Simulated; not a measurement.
Q: Neutral copernicium, 112 electrons, occupied as [Rn] 5f14 6d10 7s2 (a chosen configuration; the ground configuration is not known). Method: Dirac Kohn-Sham, PBE, spin-unpolarised, spherical densities, point nucleus; computed with a radial shooting solver on a logarithmic mesh with Libxc functionals. Some entries of the table are withheld. Estimate them.

| orbital | occ. | eigenvalue (eV) | <r^2> (bohr^2) | <r> (bohr) |
|---|---|---|---|---|
| 1s1/2 | 2 | -192962.9 | 0.0001385 | 0.009718 |
| 2s1/2 | 2 | -39213.51 | 0.001972 | 0.03995 |
| 2p1/2 | 2 | -37959.70 | 0.001280 | 0.03114 |
| 2p3/2 | 4 | -27051.47 | 0.002434 | 0.04462 |
| 3s1/2 | 2 | -10487.72 | 0.01309 | 0.1062 |
| 3p1/2 | 2 | -9937.115 | 0.01150 | 0.09848 |
| 3p3/2 | 4 | -7298.686 | 0.01751 | 0.1225 |
| 3d3/2 | 4 | -6534.893 | 0.01281 | 0.1044 |
| 3d5/2 | 6 | -6087.557 | 0.01432 | 0.1109 |
| 4s1/2 | 2 | -2987.660 | 0.05902 | 0.2281 |
| 4p1/2 | 2 | -2730.185 | 0.05758 | 0.2243 |
| 4p3/2 | 4 | -1979.025 | 0.08178 | 0.2682 |
| 4d3/2 | 4 | (1) | 0.07763 | 0.2596 |
| 4d5/2 | 6 | (2) | 0.08446 | 0.2711 |
| 4f5/2 | 6 | (3) | 0.07236 | 0.2504 |
| 4f7/2 | 8 | (4) | 0.07536 | 0.2558 |
| 5s1/2 | 2 | -769.9178 | 0.2287 | 0.4519 |
| 5p1/2 | 2 | (5) | 0.2386 | 0.4606 |
| 5p3/2 | 4 | (6) | 0.3356 | 0.5468 |
| 5d3/2 | 4 | -287.6859 | 0.3793 | 0.5785 |
| 5d5/2 | 6 | -257.5667 | 0.4134 | 0.6042 |
| 6s1/2 | 2 | -136.1568 | 0.9557 | 0.9260 |
| 6p1/2 | 2 | -96.4874 | 1.104 | 0.9929 |
| 5f5/2 | 6 | -74.8844 | 0.5757 | 0.7034 |
| 5f7/2 | 8 | -68.5789 | 0.6043 | 0.7205 |
| 6p3/2 | 4 | -52.3486 | 1.705 | 1.233 |
| 6d3/2 | 4 | -10.0746 | (7) | 1.668 |
| 7s1/2 | 2 | -9.5016 | 6.795 | 2.444 |
| 6d5/2 | 6 | -6.9110 | (8) | 1.829 |
| 7p1/2 | 0 | -2.7019 | 13.18 | 3.341 |

A: 
(1) 4d3/2 eigenvalue (eV): -1607.900
(2) 4d5/2 eigenvalue (eV): -1487.553
(3) 4f5/2 eigenvalue (eV): -1000.508
(4) 4f7/2 eigenvalue (eV): -965.1328
(5) 5p1/2 eigenvalue (eV): -657.5367
(6) 5p3/2 eigenvalue (eV): -442.9682
(7) 6d3/2 <r^2> (bohr^2): 3.248
(8) 6d5/2 <r^2> (bohr^2): 3.952

The calculation behind this took 0.35 s (wall time) on one thread of Arm Neoverse N1. The host was shared with other jobs.
